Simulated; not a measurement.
## One reagent, a row of partners

Four-centre ligand exchange: SiNH₄Cl ([NH2][SiH2][Cl]) meets different reagents, and the same bond of it breaks. Each row is one chosen step, not always the lowest open to these reactants.

Gas-phase electronic energies, without zero-point energy, by CCSD(T) at an estimated basis limit (MP2 extrapolated from triple and quadruple zeta, plus CCSD(T) − MP2 in triple zeta); the program, def2-TZVPP and QZVPP, frozen cores, on PBE0-D4/def2-TZVP structures. Extrapolation: Hartree–Fock as exp(−7.88 √X), correlation as X^−2.97. All energies, in kcal/mol, count from the separated reactants, without counterpoise correction; the start and end structures are the complexes reached by relaxing down from the saddle, and deeper ones may exist. Brackets give SMILES, or, where every atom is bracketed, only which atoms are joined. Steps whose reference was doubtful or whose search ended elsewhere are left out.

| reactants | products | broken | formed | start structure | saddle | end structure | saddle by PBE-D4/TZ |
| --- | --- | --- | --- | --- | --- | --- | --- |
| SiNH₄Cl ([NH2][SiH2][Cl]) + HF | SiNH₄F ([NH2][SiH2][F]) + HCl | Cl–Si, F–H | Cl–H, F–Si | -5.21 | 24.26 | -13.91 | 15.21 |
| SiNH₄Cl ([NH2][SiH2][Cl]) + H₂O | SiNH₅O ([NH2][SiH2][OH]) + HCl | Cl–Si, H–O | Cl–H, O–Si | -2.94 | 14.18 | -3.91 | 10.58 |
| SiNH₄Cl ([NH2][SiH2][Cl]) + H₂ | SiNH₅ ([NH2][SiH3]) + HCl | Cl–Si, H–H | Cl–H, H–Si | -0.54 | 52.36 | 21.44 | 43.73 |
| SiNH₄Cl ([NH2][SiH2][Cl]) + CH₄ | CH₇NSi ([CH3][SiH2][NH2]) + HCl | Cl–Si, C–H | Cl–H, C–Si | -1.57 | 59.15 | 25.26 | 50.28 |
| SiNH₄Cl ([NH2][SiH2][Cl]) + SiH₄ | Si₂NH₇ ([NH2][SiH2][SiH3]) + HCl | Cl–Si, H–Si | Cl–H, Si–Si | -1.61 | ? | 26.17 | 43.34 |

(1) Fit a straight line of the saddle against the PBE-D4 saddle to the 4 complete rows, and use it to predict the missing value.

(2) How do the PBE-D4 saddles lie against the coupled-cluster estimate?

T1 diagnostic: at most 0.013.

For scale, one of the runs: CCSD(T)/def2-TZVPP, 269 basis functions, launched by `dft run in.yaml --threads 4 --pin off --events-out ev --progress --plain --max-ram 9574MiB`. The run took 2.9 min on 4 CPU threads of an Intel Xeon (shared host), with 6.3 GiB of host memory at its peak.

Answers

(1) Means: x̄ = 29.95, ȳ = 37.49. Σ(x − x̄)(y − ȳ) = 1292 and Σ(x − x̄)² = 1196, so the slope is 1.080 (correlation 1.00). For x = 43.34: y = 37.49 + 1.080 × (43.34 − (29.95)) = 51.95 kcal/mol. The calculation gives 56.00 kcal/mol, so the line misses by 4.05 kcal/mol.

Above its own start structure that saddle lies 57.61 kcal/mol.

(2) All lower, by 3.60 to 12.66 kcal/mol.
